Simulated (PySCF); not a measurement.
## C$_{4}$H$_{5}$F$_{3}$OS: full NMR table

```
Formula                               : C4H5F3OS
SMILES                                : CCSC(=O)C(F)(F)F
Point group of the computed structure : C1
Degrees of unsaturation               : 1
Carbon signals                        : 4
Proton signals                        : 2
```

Bonds (- single, = double, # triple, : aromatic): C1-C2 1.515 Å, C2-S3 1.807 Å, S3-C4 1.746 Å, C4=O5 1.198 Å, C4-C6 1.548 Å, C6-F7 1.329 Å, C6-F8 1.329 Å, C6-F9 1.333 Å. C1 carries H10, H11, H12; C2 carries H13, H14.

All values are calculated (PySCF): coordinates at the PBE0-D3(BJ)/def2-TZVP level, B97-2/pcSseg-2 with gauge-including orbitals. A single conformation, averaged over atoms made equivalent by symmetry, fast rotation or ring inversion, isolated molecule, no relativistic terms.

Referencing at the same level of theory: TMS for ¹H, ¹³C; ¹⁹F vs CFCl3; H2O for ¹⁷O; ³³S vs CS2.

```tsv
carbon	δC, type	δH (multiplicity)	HMBC from (2–3 bonds)	span of the C tensor (ppm)
C1	16.8, CH3	1.24 (t)	H13/H14	37
C2	29.6, CH2	2.94 (q)	H10/H11/H12	38
C4	197.7, C	–	H13/H14	184
C6	125.6, C	–	–	36
```

Other nuclei:
| atoms | nucleus | environment | δ (ppm) | σ (ppm) |
| --- | --- | --- | --- | --- |
| F7/F8/F9 | ¹⁹F | fluorine of a CF3 group | -87.5 | 263.5 |
| O5 | ¹⁷O | carbonyl oxygen | 567.4 | -239.7 |
| S3 | ³³S | sulfide sulfur | 222 | 295.1 |

1. Carbon types of the structure: 2 × C, 1 × CH2, 1 × CH3, which accounts for all hydrogens.
2. δC 197.7: thioester carbonyl carbon.
3. δC 125.6: CF3 carbon; 3 electronegative neighbours deshield it.
4. δC 16.8: methyl carbon; a saturated carbon with 1 carbon neighbour and no heteroatom attached.
5. δH 2.94: hydrogen on an sp3 CH2 bonded to S.
6. δH 1.24: hydrogen on a methyl carbon.

Splittings by ¹⁹F in the carbon and heteronuclear signals aren't shown, as no couplings were computed. Shifts are as computed. Against solution values, carbons near 30 ppm lie about +3 ppm off and those near 130 ppm about +7 ppm; carbons on S a further +4 ppm. Of 1211 compounds with measured shifts, 218 miss one by over three times the rms of a fit or turn the order of signals round; such compounds aren't used in these exercises. Unscaled 19F shifts against computed CFCl3 carry errors that often reach 10 to 50 ppm. Unscaled 17O shifts of doubly bonded oxygen tend to come out too high, by tens of ppm or more. Experimental scales use liquid or dissolved standards, which lie at an offset from isolated H2O (liquid H2O: subtract about 36 ppm). Multiplicities follow the n + 1 count of equivalent neighbours, as no J values were calculated; m marks all less simple cases, F and P coupling included.

Time and hardware: the B97-2/pcSseg-2 NMR shielding run behind this (14 atoms in its input) took 27 s on 2 threads of AMD EPYC 9R45, with a peak memory of 2.6 GiB. The host was shared with other jobs.
